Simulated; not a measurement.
The xenon ion Xe3+, 51 electrons, occupied as [Kr] 4d10 5s2 5p1 5d2 (not the ground configuration).

All-electron calculation, Dirac Kohn-Sham, PBE, spin-unpolarised, spherical densities, finite nucleus; open shells fill j = l - 1/2 first; Fermi nuclear charge, rms radius 4.7859 fm. Program: a radial shooting solver on a logarithmic mesh with Libxc functionals.

Energy parts (eV):
part                       energy
total                 -202625.903
kinetic                215261.670
electron-nucleus      -490760.960
Hartree                 77931.787
exchange-correlation    -5058.400

Orbitals (lengths in bohr, moments of r in powers of bohr; r(90%) holds 90 % of the orbital's charge):
orbital,occ.,eigenvalue (eV),<r>,r(90%),<1/r>,<r^4>
1s1/2,2,-34384.37,0.02666,0.0480,58.11,2.435e-06
2s1/2,2,-5382.562,0.1142,0.177,13.59,0.0004112
2p1/2,2,-5059.553,0.09620,0.158,13.57,0.0002617
2p3/2,4,-4734.893,0.1020,0.166,12.47,0.0003164
3s1/2,2,-1132.106,0.3061,0.450,4.859,0.01748
3p1/2,2,-997.8003,0.2962,0.445,4.770,0.01658
3p3/2,4,-936.1294,0.3078,0.462,4.499,0.01918
3d3/2,4,-699.7551,0.2787,0.438,4.355,0.01542
3d5/2,6,-686.7215,0.2824,0.443,4.286,0.01614
4s1/2,2,-235.9616,0.7161,1.03,1.969,0.4915
4p1/2,2,-188.3724,0.7448,1.09,1.861,0.6025
4p3/2,4,-176.0440,0.7722,1.13,1.773,0.6960
4d3/2,4,-98.9190,0.8636,1.31,1.536,1.253
4d5/2,6,-96.9095,0.8739,1.32,1.514,1.314
5s1/2,2,-53.5446,1.722,2.46,0.7658,15.91
5p1/2,1,-41.1024,1.924,2.77,0.6783,25.45
5p3/2,0,-39.2910,1.990,2.87,0.6520,29.03
5d3/2,2,-22.4365,2.641,3.87,0.4850,94.49
5d5/2,0,-22.2256,2.664,3.90,0.4805,97.72

The highest occupied level is 5d3/2 at -22.436 eV. The configuration is held as typed, so some empty levels lie below it. The density falls to 0.001 e/bohr^3 at r = 4.15 bohr. Summed over all electrons, <r^2> = 42.41 bohr^2, which gives a Langevin (diamagnetic) susceptibility term of -33.6 x 10^-6 cm^3/mol. The electron density at the nucleus is 2.716e+05 e/bohr^3.

Run time: the run behind this took 0.18 s of wall time on one thread (processor not recorded).
